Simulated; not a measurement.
Zr4+, configuration [Kr].

All-electron calculation, Dirac Kohn-Sham, PBE, spin-unpolarised, spherical densities, finite nucleus; Fermi nuclear charge, rms radius 4.2694 fm. Program: a radial shooting solver on a logarithmic mesh with Libxc functionals.

Energy parts (eV):
part                       energy
total                  -97854.529
kinetic                101128.045
electron-nucleus      -234619.399
Hartree                 38709.136
exchange-correlation    -3072.311

Orbitals (lengths in bohr, moments of r in powers of bohr):
| orbital | occ. | eigenvalue (eV) | <r> |
|---|---|---|---|
| 1s1/2 | 2 | -17859.72 | 0.03707 |
| 2s1/2 | 2 | -2511.526 | 0.1623 |
| 2p1/2 | 2 | -2302.673 | 0.1387 |
| 2p3/2 | 4 | -2216.821 | 0.1430 |
| 3s1/2 | 2 | -447.3806 | 0.4581 |
| 3p1/2 | 2 | -369.6420 | 0.4547 |
| 3p3/2 | 4 | -355.9596 | 0.4652 |
| 3d3/2 | 4 | -218.9730 | 0.4499 |
| 3d5/2 | 6 | -216.4710 | 0.4535 |
| 4s1/2 | 2 | -95.5462 | 1.189 |
| 4p1/2 | 2 | -74.0897 | 1.298 |
| 4p3/2 | 4 | -72.1674 | 1.324 |

The highest occupied level is 4p3/2 at -72.167 eV. For comparison, the ionisation energy in NIST's Atomic Spectra Database is 80.35 eV (semi-empirical). In exact Kohn-Sham theory the highest level is minus the ionisation energy, but local and semilocal functionals leave it too shallow, through self-interaction and a potential that decays too fast; potentials with the right tail come closer. The density falls to 0.001 e/bohr^3 at r = 2.89 bohr. Summed over all electrons, <r^2> = 19.66 bohr^2, which gives a Langevin (diamagnetic) susceptibility term of -15.6 x 10^-6 cm^3/mol. The electron density at the nucleus is 7.474e+04 e/bohr^3.

Cost: the run behind this took 0.13 s of wall time on one thread (processor not recorded).
